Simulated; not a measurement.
CH$_{6}$FGeNSi, SMILES `N=C(F)[SiH2][GeH3]`. Total charge 0; spin multiplicity 1.

```xyz
11

N     0.237    2.666   -0.054
C     0.687    1.511    0.085
F     1.607    1.324    1.055
Si    0.283   -0.112   -0.822
Ge   -0.653   -1.669    0.715
H    -0.445    2.703   -0.807
H    -0.676    0.245   -1.900
H     1.538   -0.638   -1.415
H     0.351   -1.961    1.838
H    -1.940   -1.091    1.321
H    -0.988   -2.978   -0.016
```

Task: What are the harmonic wavenumbers in cm⁻¹ at PBE0-D4/def2-TZVP (finite differences of forces, unscaled)? (Estimate.)

Result: The calculation gave: 41, 79, 79, 230, 335, 359, 411, 446, 526, 573, 712, 719, 758, 813, 880, 881, 897, 924, 1000, 1265, 1748, 2152, 2162, 2170, 2225, 2239, 3545.

Task: Is this a minimum?

Result: Yes, all 27 modes are real.

Task: Give the ideal-gas thermochemistry at 298.15 K and 1 bar (rigid rotor, harmonic oscillator; point group C1, symmetry number 1).

Result: Zero-point energy 168.5 kJ/mol; H(298) − E = 192.2 kJ/mol; entropy 382.1 J/(mol·K), of which translation 171.5, rotation 119.3, vibration 91.4; G(298) − E = 78.2 kJ/mol. Modes under 100 cm⁻¹ are hindered rotations or soft bends, so the harmonic entropy is rough.

Wall-clock times of runs on this molecule (11 atoms): PBE0-D4/def2-TZVP relaxation, 79 s; PBE0-D4/def2-TZVP vibrational analysis, 2.4 min. They ran on 4 threads of Intel Xeon Platinum 8488C. The hosts were shared with other jobs. The program was a development build.
